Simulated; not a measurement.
The numbers below are computed, except where a source is named.
Task: The seaborgium ion Sg2.8+, configuration [Kr] 4d10 4f14 5s1.2 5p6 5d10 5f14 6s2 6p6 6d3 7s1 (fractional occupations, a model configuration). Level of theory: Dirac Kohn-Sham, PBE, spin-unpolarised, spherical densities, point nucleus; open shells are shared between the two j in proportion to 2j + 1 (a radial shooting solver on a logarithmic mesh with Libxc functionals). Some entries of the table are withheld. Estimate them.

| orbital | occ. | eigenvalue (eV) | <r> (bohr) |
|---|---|---|---|
| 1s1/2 | 2 | -165986.8 | 0.01081 |
| 2s1/2 | 2 | -32879.07 | 0.04451 |
| 2p1/2 | 2 | -31805.13 | 0.03519 |
| 2p3/2 | 4 | -23807.99 | 0.04757 |
| 3s1/2 | 2 | (1) | 0.1172 |
| 3p1/2 | 2 | -8210.325 | 0.1092 |
| 3p3/2 | 4 | -6300.194 | 0.1313 |
| 3d3/2 | 4 | (2) | 0.1122 |
| 3d5/2 | 6 | (3) | 0.1184 |
| 4s1/2 | 2 | -2426.044 | 0.2521 |
| 4p1/2 | 2 | (4) | 0.2487 |
| 4p3/2 | 4 | (5) | 0.2897 |
| 4d3/2 | 4 | -1337.306 | 0.2819 |
| 4d5/2 | 6 | -1246.953 | 0.2932 |
| 4f5/2 | 6 | -807.6827 | 0.2736 |
| 4f7/2 | 8 | -781.7477 | 0.2789 |
| 5s1/2 | 1.2 | -616.0858 | 0.5043 |
| 5p1/2 | 2 | -521.2449 | 0.5165 |
| 5p3/2 | 4 | -375.1077 | 0.5995 |
| 5d3/2 | 4 | -240.5566 | 0.6430 |
| 5d5/2 | 6 | -219.2449 | 0.6695 |
| 6s1/2 | 2 | -122.2157 | 1.067 |
| 6p1/2 | 2 | -91.1802 | 1.161 |
| 5f5/2 | 6 | -65.1882 | 0.8298 |
| 6p3/2 | 4 | -64.4985 | 1.399 |
| 5f7/2 | 8 | -61.2774 | 0.8511 |
| 6d3/2 | 1.2 | -30.9101 | (6) |
| 7s1/2 | 1 | -29.7169 | (7) |
| 6d5/2 | 1.8 | -28.8247 | (8) |

Result: 
(1) 3s1/2 eigenvalue (eV): -8689.897
(2) 3d3/2 eigenvalue (eV): -5602.150
(3) 3d5/2 eigenvalue (eV): -5255.361
(4) 4p1/2 eigenvalue (eV): -2203.095
(5) 4p3/2 eigenvalue (eV): -1670.972
(6) 6d3/2 <r> (bohr): 1.859
(7) 7s1/2 <r> (bohr): 2.509
(8) 6d5/2 <r> (bohr): 1.960

Cost: the run behind this took 0.31 s (wall time) on one thread (processor not recorded).
